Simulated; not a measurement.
Coupled-cluster diagnostics for Ga₃H₆⁺ (the lowest singlet isomer of a short search).

Geometry of the singlet (PBE0-D4/def2-SVP):

| atom | x (Å) | y (Å) | z (Å) |
| --- | --- | --- | --- |
| Ga1 | 0.1568 | -1.1496 | 0.9527 |
| Ga2 | -0.1422 | 1.3359 | 0.2646 |
| Ga3 | 0.0764 | -1.0824 | -1.4866 |
| H4 | -0.2981 | 2.8314 | 0.5862 |
| H5 | 0.0542 | -1.2983 | -3.0232 |
| H6 | -1.1621 | 0.0949 | 0.8936 |
| H7 | 0.2796 | -1.8503 | 2.3163 |
| H8 | -0.1285 | 0.7644 | -1.3237 |
| H9 | 1.1639 | 0.3540 | 0.8201 |

Correlated methods freeze 27 core orbitals; core or outer-core shells of Ga are correlated, in sets that lack core-valence functions. The structure comes from a short search, and lower isomers may exist.

Problem. Estimate the CCSD(T) correlation energy, the shares of MP2 and (T), T1 and the reference's ⟨S²⟩ for: charge 1, singlet, own geometry in def2-TZVP; and the rough time on 4 threads of Arm Neoverse V1 on a shared host.

Solution. 
```
                          state      basis  correlation (eV)  MP2 share (%)  (T) share (%)     T1  ⟨S²⟩ (pure)  wall time
charge 1, singlet, own geometry  def2-TZVP           -19.810           93.2            3.9  0.015  0.00 (0.00)       69 s
```
Customary marks for T1 are 0.02 (closed shells), 0.045 (open shells) and about 0.05 (3d metals). T1 stays under 0.02 throughout.
